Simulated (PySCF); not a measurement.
Atoms are numbered as in `[Cl:1][c:2]1[cH:3][cH:4][c:5]([Se:6][c:7]2[cH:8][cH:9][cH:10][cH:11][cH:12]2)[cH:13][cH:14]1`. Each H is labelled by its parent atom.

Geometry: PBE0-D3(BJ)/def2-SVP; GIAO shifts from PySCF, gas phase, non-relativistic, averaged over equivalent atoms.

At PBE0/pcSseg-1 (314 basis functions):
```tsv
atoms	δ (ppm)
Cl1	233.3
C7	148.0
C5	146.5
C2	144.5
C4/C13	139.8
C8/C12	139.1
C3/C14	135.0
C9/C11	134.7
C10	132.9
Se6	416.1
H(C8)/H(C12)	7.54
H(C4)/H(C13)	7.48
H(C9)/H(C11)	7.39
H(C10)	7.34
H(C3)/H(C14)	7.31
```

δ = σ(ref) − σ, references computed at the same level: HCl for 35Cl (σ = 943.27 ppm); TMS for 13C (σ = 184.41 ppm), 1H (σ = 31.27 ppm); Me2Se for 77Se (σ = 1769.71 ppm).

**Question.** Predict the values at wB97X-D/pcSseg-1 on the same geometry.

**Answer.** 
```json
{"atoms": "Cl1", "δ at wB97X-D/pcSseg-1": "219.4", "change": "-13.9"}
{"atoms": "C7", "δ at wB97X-D/pcSseg-1": "147.7", "change": "-0.3"}
{"atoms": "C5", "δ at wB97X-D/pcSseg-1": "146.8", "change": "+0.3"}
{"atoms": "C2", "δ at wB97X-D/pcSseg-1": "145.4", "change": "+0.9"}
{"atoms": "C4/C13", "δ at wB97X-D/pcSseg-1": "141.0", "change": "+1.2"}
{"atoms": "C8/C12", "δ at wB97X-D/pcSseg-1": "140.3", "change": "+1.2"}
{"atoms": "C3/C14", "δ at wB97X-D/pcSseg-1": "136.2", "change": "+1.2"}
{"atoms": "C9/C11", "δ at wB97X-D/pcSseg-1": "135.7", "change": "+1.0"}
{"atoms": "C10", "δ at wB97X-D/pcSseg-1": "134.3", "change": "+1.4"}
{"atoms": "Se6", "δ at wB97X-D/pcSseg-1": "415.3", "change": "-0.8"}
{"atoms": "H(C8)/H(C12)", "δ at wB97X-D/pcSseg-1": "7.56", "change": "+0.02"}
{"atoms": "H(C4)/H(C13)", "δ at wB97X-D/pcSseg-1": "7.49", "change": "+0.01"}
{"atoms": "H(C9)/H(C11)", "δ at wB97X-D/pcSseg-1": "7.42", "change": "+0.03"}
{"atoms": "H(C10)", "δ at wB97X-D/pcSseg-1": "7.38", "change": "+0.04"}
{"atoms": "H(C3)/H(C14)", "δ at wB97X-D/pcSseg-1": "7.35", "change": "+0.04"}
```

Scale: HCl for 35Cl (σ = 939.37 ppm); TMS for 13C (σ = 184.54 ppm) and 1H (σ = 31.38 ppm); 77Se (σ = 1763.06 ppm) against Me2Se (reference shieldings calculated alike).

The largest change is at Cl1 (chlorine bonded to C). Cost: 314 basis functions. The order of the carbon signals is the same at both levels.

Relativistic effects, spin–orbit coupling among them, are left out; they matter for Se and for the light atoms bonded to it. Carbons that carry Cl, above all several Cl atoms, come out too deshielded, partly because spin–orbit coupling is missing.

Wall time of the runs with 23 atoms in the input: PBE0/pcSseg-1 NMR shielding, 56 s; wB97X-D/pcSseg-1 NMR shielding, 70 s. They ran on 2 threads of Intel Xeon Platinum 8581C. This isn't a like-for-like benchmark. The hosts were shared with other jobs, which can slow a run.
